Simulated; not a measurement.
Reactions of `[NH2][W]([NH2])(=[O])=[S]`.

Calculated with an electronic-structure code (gas phase, PBE0-D4/def2-TZVP geometries, no zero-point term in ΔE). CCSD(T)/CBS adds triple-zeta CCSD(T) − MP2 to the extrapolated MP2 energy (def2 sets, frozen cores). This one scheme is used for every species. DFT in def2-TZVPP. B3LYP here is the variant with VWN-RPA as its local correlation; programs differ in this. def2 core potentials past Kr. For Se, W outer-core shells are correlated without core-valence functions, which leaves a few kJ/mol of doubt a bond. Scalar relativity is left out up to krypton. Each species was taken in one conformer, which may not be the lowest.

| reaction | CCSD(T)/CBS(def2) (kJ/mol) |
| --- | --- |
| `[NH2][W]([NH2])(=[O])=[S]` + `CO[SiH](O)F` → `C[O][W]([NH2])(=[O])=[S]` + `N[SiH](O)F` | 8 |
| `[NH2][W]([NH2])(=[O])=[S]` + `NB(O)O[SiH3]` → `[NH2][W](=[O])([OH])=[S]` + `NB(N)O[SiH3]` | 8 |
| `[NH2][W]([NH2])(=[O])=[S]` + `O[SiH2][AlH][F]` → `[NH2][W](=[O])([F])=[S]` + `[NH2][AlH][SiH2]O` | ? |
| `[NH2][W]([NH2])(=[O])=[S]` + `O[SiH2]B(F)F` → `[NH2][W](=[O])([OH])=[S]` + `N[SiH2]B(F)F` | 18 |
| `[NH2][W]([NH2])(=[O])=[S]` + `C=C(C)CN` → `[CH3][W]([NH2])(=[O])=[S]` + `C=C(N)CN` | ? |
| `[NH2][W]([NH2])(=[O])=[S]` + `CO[SiH](F)[SeH]` → `C[O][W]([NH2])(=[O])=[S]` + `N[SiH](F)[SeH]` | 5 |
| `[NH2][W]([NH2])(=[O])=[S]` + `NCC[SiH2]F` → `[NH2][W](=[O])([F])=[S]` + `NCC[SiH2]N` | 42 |

(1) Fill in the missing values. (Estimate.)

Largest T1 diagnostic: 0.022, for `[NH2][W](=[O])([OH])=[S]`.

Results:

(1) Computed: `[NH2][W]([NH2])(=[O])=[S]` + `O[SiH2][AlH][F]` → `[NH2][W](=[O])([F])=[S]` + `[NH2][AlH][SiH2]O`: +41.6 kJ/mol; `[NH2][W]([NH2])(=[O])=[S]` + `C=C(C)CN` → `[CH3][W]([NH2])(=[O])=[S]` + `C=C(N)CN`: +71.6 kJ/mol.

Wall times of runs on species here (7 to 15 atoms): PBE0-D4/def2-TZVPP single point (19 runs), 1.2 to 4 s each on 2 to 4 threads, plus one NVIDIA H100 GPU for one of the runs; CCSD(T)/def2-TZVPP single point (19 runs), 3.2 s to 18 min each on 2 to 4 threads, plus one NVIDIA H100 GPU for 3 of the runs. They ran on various AMD EPYC, Arm Neoverse and Intel Xeon processors (where recorded). Some hosts and some GPUs were shared, so the times are rough. The program was a development build.
